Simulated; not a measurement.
Molecular dynamics of F2GeH4

The input (input.yaml):

```yaml
crystal:
  periodic: [false, false, false]
  atoms:
    - { symbol: Ge, position_ang: [-0.187817, 0.013715, -0.078389] }
    - { symbol: H, position_ang: [-0.032515, -0.822969, 1.519672] }
    - { symbol: H, position_ang: [1.249167, 0.570019, 0.028388] }
    - { symbol: F, position_ang: [-0.966979, 1.250045, -1.071023] }
    - { symbol: H, position_ang: [-0.555852, -1.290016, -0.816441] }
    - { symbol: F, position_ang: [-1.576856, 0.591552, 1.358907] }
    - { symbol: H, position_ang: [-0.876751, -0.197046, 1.748785] }
basis:
  gaussian: { orbitals: def2-SVP }
hamiltonian:
  xc: pbe
  dispersion: d4
md:
  timestep: 0.5
  n_steps: 200
  ensemble: nve
  temperature: 300.0
  initial_velocities: maxwell_boltzmann
  seed: 9761
```

Command:

```bash
$ dft run input.yaml --threads 1 --pin off --max-ram 2048MiB --backend cpu --events-out ev --progress --plain --runs-dir out
```

It starts at the highest image of a converged band. Of that band: Neighbouring images differ by up to 1.5 eV, so the band resolves the path poorly. A vibrational analysis at the climbing image gives one clearly imaginary mode, 789i cm⁻¹: a first-order saddle point.

Output, in part (step lines, the closing report, with atoms numbered from 0):

```
md step     0: t =     0.00 fs  T =   300.0 K  F+E_penalty+E_count = -61991.02341023 eV  E_kin = 0.193890 eV  conserved = -61990.82952023 eV  (24 SCF iters)
md step     1: t =     0.50 fs  T =   297.4 K  F+E_penalty+E_count = -61991.02170634 eV  E_kin = 0.192198 eV  conserved = -61990.82950829 eV  (30 SCF iters)
md step     2: t =     1.00 fs  T =   288.7 K  F+E_penalty+E_count = -61991.01606245 eV  E_kin = 0.186590 eV  conserved = -61990.82947237 eV  (30 SCF iters)
md step     3: t =     1.50 fs  T =   274.8 K  F+E_penalty+E_count = -61991.00705206 eV  E_kin = 0.177634 eV  conserved = -61990.82941807 eV  (30 SCF iters)
md step     4: t =     2.00 fs  T =   257.1 K  F+E_penalty+E_count = -61990.99554024 eV  E_kin = 0.166187 eV  conserved = -61990.82935300 eV  (30 SCF iters)
md step     5: t =     2.50 fs  T =   237.2 K  F+E_penalty+E_count = -61990.98256633 eV  E_kin = 0.153281 eV  conserved = -61990.82928485 eV  (28 SCF iters)
md step     6: t =     3.00 fs  T =   216.6 K  F+E_penalty+E_count = -61990.96922125 eV  E_kin = 0.140001 eV  conserved = -61990.82922074 eV  (28 SCF iters)
md step     7: t =     3.50 fs  T =   197.1 K  F+E_penalty+E_count = -61990.95653322 eV  E_kin = 0.127366 eV  conserved = -61990.82916693 eV  (29 SCF iters)
[... lines left out ...]
Total energy: -61991.78713475 eV, -2278.1561576597 hartree
Atom 0 at     0.193046    -0.144491    -0.426570 Å, force    -0.211303    -0.197636    -1.184001 eV/Å
Atom 1 at     1.390791     0.249385     0.498905 Å, force    -0.236575    -0.086771    -0.150587 eV/Å
Atom 2 at     0.487827    -0.215911    -1.998832 Å, force     0.280174    -0.015117     0.747704 eV/Å
Atom 3 at    -0.996382     1.149375    -0.421734 Å, force    -0.029627     0.088951     0.357739 eV/Å
Atom 4 at    -0.535734    -1.486243    -0.083799 Å, force     0.150985     0.240099     0.257931 eV/Å
Atom 5 at    -2.947210     1.220782     2.099017 Å, force    -0.032765    -0.029563    -0.214031 eV/Å
Atom 6 at    -2.619268     1.149976     2.964936 Å, force     0.079110     0.000037     0.185245 eV/Å
Dipole moment:     0.400945    -0.300114     0.419773 e Å
```

The steps, from the saved trajectory:

```
time (fs)  T (K)  potential energy less start (eV)  conserved less start (meV/atom)
      0.0    300                             0.000                             0.00
      3.0    217                             0.054                             0.04
      6.0    148                             0.099                             0.05
      9.0    163                             0.089                             0.02
     12.0    160                             0.091                             0.06
     15.0    248                             0.034                             0.03
     18.0    329                            -0.019                             0.04
     21.0    407                            -0.069                             0.05
     24.0    534                            -0.151                             0.01
     27.0    593                            -0.189                             0.05
     30.0    674                            -0.241                             0.05
     33.0    817                            -0.334                             0.02
     36.0    923                            -0.402                             0.06
     39.0   1101                            -0.517                             0.05
     42.0   1294                            -0.642                             0.01
     45.0   1412                            -0.718                             0.04
     48.0   1526                            -0.792                             0.03
     51.0   1563                            -0.816                             0.03
     54.0   1594                            -0.836                             0.03
     57.0   1646                            -0.870                             0.02
     60.0   1623                            -0.855                             0.05
     63.0   1627                            -0.858                             0.02
     66.0   1606                            -0.844                             0.02
     69.0   1546                            -0.805                             0.07
     72.0   1584                            -0.830                             0.03
     75.0   1608                            -0.845                             0.02
     78.0   1618                            -0.852                             0.05
     81.0   1647                            -0.871                             0.02
     84.0   1586                            -0.831                             0.03
     87.0   1555                            -0.811                             0.04
     90.0   1544                            -0.804                             0.03
     93.0   1479                            -0.761                             0.05
     96.0   1483                            -0.764                             0.02
     99.0   1479                            -0.762                             0.05
```

All steps were run. The conserved energy stayed within 0.069 meV per atom of its start (net change 0.034 meV per atom), so the integration is sound. The kinetic energy rose, since the run started high on the potential surface and went downhill. It ends in pieces (FGeH3 + FH), so much of that is their flight and rotation, not heat. A run of 0.1 ps of so small a system gives no equilibrium averages. The orbitals stay closed-shell, which can raise the energy where a bond breaks towards radicals; this wasn't checked here.

Between its relaxed ends the band would form Ge1–F6, H2–H7 and break Ge1–H2, F6–H7. These pairs go: Ge1–F6 2.08 → 4.25 Å, H2–H7 1.08 → 4.79 Å, Ge1–H2 1.81 → 1.56 Å, F6–H7 1.12 → 0.93 Å. In the last frame they stand as before the step (other bonds may differ from the relaxed reactants and products). It ends as FGeH3 + FH. Pairs count as bonded within 1.25 times the sum of covalent radii (0.12 Å more for H–H).

Last frame:

```xyz
7
Properties=species:S:1:pos:R:3
Ge 0.193 -0.144 -0.427
H 1.391 0.249 0.499
H 0.488 -0.216 -1.999
F -0.996 1.149 -0.422
H -0.536 -1.486 -0.084
F -2.947 1.221 2.099
H -2.619 1.150 2.965
```

Run time: 5.6 min on 1 thread of Arm Neoverse V2 (shared host), peak memory 0.15 GiB.
